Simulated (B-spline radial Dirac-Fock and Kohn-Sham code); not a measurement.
Rn³⁺: N6-O45O45 lines in intermediate coupling

System: radon as Rn³⁺, [Xe] 4f14 5d10 6s2 6p3.

Method: multi-electron Dirac-Fock with separately optimised hole states, Breit and Lamb-shift corrections added in first order. Computed with a radial finite-basis atomic code. The two-hole levels come from diagonalising the Coulomb interaction among the jj configurations; intensities are independent-particle Coulomb rates. Kinetic energies are from the vacuum level. Correlation and solid-state effects are left out. Open outer shells are spectators and are not coupled to the holes.

```
kinetic energy (eV)  J  leading jj holes (weight)  leading LS term (weight)  intensity (%)
              71.31  0                O4O4 (0.91)                ¹S0 (0.70)           19.8
              76.09  2                O4O4 (0.94)                ³F2 (0.45)           25.0
              78.79  4                O4O5 (0.96)                ¹G4 (0.93)           23.9
              79.26  1                O4O5 (1.00)                ³P1 (1.00)           10.0
              80.12  2                O4O5 (0.93)                ³P2 (0.51)           11.3
              81.33  0                O5O5 (0.91)                ³P0 (0.70)            0.0
              81.68  3                O4O5 (1.00)                ³F3 (1.00)            7.7
              84.28  2                O5O5 (0.98)                ¹D2 (0.50)            1.3
              85.90  4                O5O5 (0.96)                ³F4 (0.93)            1.1
```

The strongest line, by its leading LS label ³F2, lies at 76.09 eV. The mean weight of the leading component is 0.96 in jj and 0.75 in LS coupling, so jj labels describe these levels better.

Run: 61 s of CPU time on 1 thread of Neoverse-V2 (shared host), peak memory 0.66 GiB.
